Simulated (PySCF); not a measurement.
Cartesian coordinates in Å; atom numbers follow the order of the lines, from 1:
```xyz
21

C     3.709   -0.273    1.067
O     2.299   -0.143    1.165
C     1.654    0.003   -0.002
O     2.185    0.039   -1.078
O     0.361    0.086    0.242
C    -0.526    0.200   -0.905
Si   -0.939    2.056   -1.082
Si   -1.917   -1.062   -0.532
C    -2.819   -0.517    1.041
H     3.972   -1.101    0.406
H     4.153    0.645    0.675
H     4.059   -0.464    2.078
H     0.031   -0.124   -1.789
H     0.295    2.801   -1.330
H    -1.541    2.513    0.171
H    -1.870    2.197   -2.201
H    -2.815   -1.100   -1.692
H    -1.287   -2.374   -0.339
H    -3.382    0.399    0.878
H    -3.518   -1.276    1.379
H    -2.113   -0.332    1.846
```

One averaged value for each set of equivalent atoms, relativity neglected, in vacuum, a single conformation. NMR shieldings at PBE0/pcSseg-1/GIAO; structure optimised with GFN2-xTB; PySCF.

References, each an isolated molecule treated in the same way: ¹³C (σ = 186.93 ppm), ¹H (σ = 31.72 ppm), ²⁹Si (σ = 349.16 ppm) against TMS; ¹⁷O (σ = 336.08 ppm) against H2O.

| atoms | nucleus | count | δ (ppm) |
| --- | --- | --- | --- |
| C3 | ¹³C | 1 | ? |
| H19/H20/H21 | ¹H | 3 | 0.39 |
| H13 | ¹H | 1 | 5.24 |
| O4 | ¹⁷O | 1 | 304.3 |
| Si8 | ²⁹Si | 1 | -41.1 |
| Si7 | ²⁹Si | 1 | -76.8 |
| H10/H11/H12 | ¹H | 3 | ? |
| C1 | ¹³C | 1 | ? |
| H17 | ¹H | 1 | ? |
| C6 | ¹³C | 1 | 58.1 |
| O5 | ¹⁷O | 1 | 144.0 |
| O2 | ¹⁷O | 1 | 147.1 |
| C9 | ¹³C | 1 | ? |
| H14/H15/H16 | ¹H | 3 | 3.96 |
| H18 | ¹H | 1 | 4.31 |

Complete the table.

## Answers


- C3: 163.7 ppm, carbonate carbon; lone-pair donation from the attached heteroatom keeps it upfield of a ketone carbonyl
- C1: 56.4 ppm, methyl carbon bonded to O; deshielded by the electronegative neighbour
- C9: -8.8 ppm, methyl carbon bonded to Si; an electropositive neighbour leaves it electron-rich and shielded
- H17: 4.30 ppm, hydrogen on a silicon bonded to 2 C
- H10/H11/H12: 3.90 ppm, hydrogen on a methyl carbon bonded to O; its carbon carries O, an electronegative neighbour

Shifts are as computed. Against solution values, carbons near 30 ppm lie about +3 ppm off and those near 130 ppm about +5 ppm. Of 1211 compounds with measured shifts, 218 miss one by over three times the rms of a fit or turn the order of signals round; such compounds aren't used in these exercises. Unscaled 17O shifts of doubly bonded oxygen tend to come out too high, by tens of ppm or more. Experimental scales use liquid or dissolved standards, which lie at an offset from isolated H2O (liquid H2O: subtract about 36 ppm).

Time and hardware: the PBE0/pcSseg-1 NMR shielding run behind this (21 atoms in its input) took 71 s of wall time on one thread of Intel Xeon Platinum 8488C, with a peak memory of 1.1 GiB. The host was shared with other jobs.
